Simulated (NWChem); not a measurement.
System: CH$_{4}$N$_{2}$OSi; SMILES N[Si@H]1N=CO1

The following NWChem deck was run.

```
start job
memory heap 200 mb stack 900 mb global 1100 mb
geometry units angstroms noautosym nocenter noautoz
  N     -0.087440     1.845154    -0.511974
  Si    -0.172548     0.402708     0.364771
  N     -1.033126    -0.979840    -0.337566
  C      0.114476    -1.554408    -0.269520
  O      1.133022    -0.784305     0.184256
  H      0.087910     2.743727    -0.081135
  H     -0.065856     1.877721    -1.524008
  H     -0.358353     0.731778     1.796332
  H      0.356773    -2.598186    -0.528572
end
basis spherical
  * library pcsseg-1
end
dft
  xc xpbe96 cpbe96
  iterations 150
end
property
  shielding
end
task dft property
```

Excerpt of the output:

```
             Northwest Computational Chemistry Package (NWChem) 7.3.0
             --------------------------------------------------------

                             Geometry "geometry" -> ""
                             -------------------------

 Output coordinates in angstroms (scale by  1.889725989 to convert to a.u.)

  No.       Tag          Charge          X              Y              Z
 ---- ---------------- ---------- -------------- -------------- --------------
    1 N                    7.0000    -0.08744000     1.84515400    -0.51197400
    2 Si                  14.0000    -0.17254800     0.40270800     0.36477100
    3 N                    7.0000    -1.03312600    -0.97984000    -0.33756600
    4 C                    6.0000     0.11447600    -1.55440800    -0.26952000
    5 O                    8.0000     1.13302200    -0.78430500     0.18425600
    6 H                    1.0000     0.08791000     2.74372700    -0.08113500
    7 H                    1.0000    -0.06585600     1.87772100    -1.52400800
    8 H                    1.0000    -0.35835300     0.73177800     1.79633200
    9 H                    1.0000     0.35677300    -2.59818600    -0.52857200

 Effective nuclear repulsion energy (a.u.)     229.9036456982

  pbe96 is a nonlocal functional; adding pw91lda local functional.
                              NWChem Property Module
                              ----------------------

  itol2e modified to match energy
  convergence criterion.

                                 NWChem DFT Module
                                 -----------------

 Summary of "ao basis" -> "ao basis" (spherical)
 ------------------------------------------------------------------------------
       Tag                 Description            Shells   Functions and Types
 ---------------- ------------------------------  ------  ---------------------
 N                          pcsseg-1                 7       17   3s3p1d
 Si                         pcsseg-1                10       24   4s5p1d
 C                          pcsseg-1                 7       17   3s3p1d
 O                          pcsseg-1                 7       17   3s3p1d
 H                          pcsseg-1                 3        5   2s1p

  itol2e modified to match energy
  convergence criterion.

[...]

          -----------------------------------------
          Chemical Shielding Tensors (GIAO, in ppm)
          -----------------------------------------

                                NWChem CPHF Module
                                ------------------

  scftype          =     RHF
  nclosed          =       23
  nopen            =        0
  variables        =     2047
  # of vectors     =        3
  tolerance        = 0.10D-03
  level shift      = 0.00D+00
  max iterations   =       50
  max subspace     =       30

 SCF residual:    3.7580770229911585E-005

Iterative solution of linear equations
  No. of variables     2047
  No. of equations        3
  Maximum subspace       30
        Iterations       50
       Convergence  1.0D-04

   iter   nsub   residual    time
   ----  ------  --------  ---------
     1      3    1.71D-05      41.5

      Atom:    1  N
        Diamagnetic
    301.3609      3.1827      0.4123
      3.1827    331.8866     -5.3857
      0.4123     -5.3857    323.5663

        Paramagnetic
    -92.0813      2.1406     -8.3603
      2.1406   -106.8315    -22.5397
     -8.3603    -22.5397   -111.0296

        Total Shielding Tensor
    209.2795      5.3233     -7.9480
      5.3233    225.0551    -27.9254
     -7.9480    -27.9254    212.5368

           isotropic =     215.6238
          anisotropy =      50.8011

          Principal Components and Axis System
                 1           2           3
              249.4912    207.6595    189.7207

      1         0.2220      0.9624      0.1568
      2         0.7544     -0.2714      0.5977
      3        -0.6178      0.0144      0.7862

      Atom:    2  Si
        Diamagnetic
    880.4565     -1.6827      0.1946
     -1.6827    886.5601      0.2604
      0.1946      0.2604    878.1645

        Paramagnetic
   -515.1149     23.6269      2.9956
     23.6269   -556.5997      0.4301
      2.9956      0.4301   -579.7600

        Total Shielding Tensor
    365.3416     21.9442      3.1902
     21.9442    329.9604      0.6905
      3.1902      0.6905    298.4045

           isotropic =     331.2355
          anisotropy =      67.0988

          Principal Components and Axis System
                 1           2           3
              375.9680    319.4907    298.2477

      1         0.9016     -0.4294     -0.0522
      2         0.4306      0.9024      0.0144
      3         0.0409     -0.0354      0.9985

      Atom:    3  N
        Diamagnetic
    323.7751     -8.1576      1.7450
     -8.1576    330.2780      7.2526
      1.7450      7.2526    307.1767

        Paramagnetic
   -338.4958     12.0250    -55.4516
     12.0250   -481.8527    -98.7837
    -55.4516    -98.7837   -214.7166

        Total Shielding Tensor
    -14.7208      3.8675    -53.7066
      3.8675   -151.5747    -91.5311
    -53.7066    -91.5311     92.4601

           isotropic =     -24.6118
          anisotropy =    -237.8840

          Principal Components and Axis System
                 1           2           3
             -183.2011    140.5664    -31.2007

      1         0.0831     -0.3195      0.9439
      2         0.9408     -0.2872     -0.1801
      3         0.3286      0.9030      0.2767

      Atom:    4  C
        Diamagnetic
    267.1070      1.1104      6.9279
      1.1104    256.0996      6.0685
      6.9279      6.0685    240.4213

        Paramagnetic
   -257.0277    -46.1531    -31.2498
    -46.1531   -319.5986    -63.1125
    -31.2498    -63.1125   -185.9048

[...]
```

Level: PBE/pcSseg-1, GIAO. Geometry: optimised at PBE0/def2-SVP. The printed shielding anisotropy is the first printed principal value minus the mean of the other two.
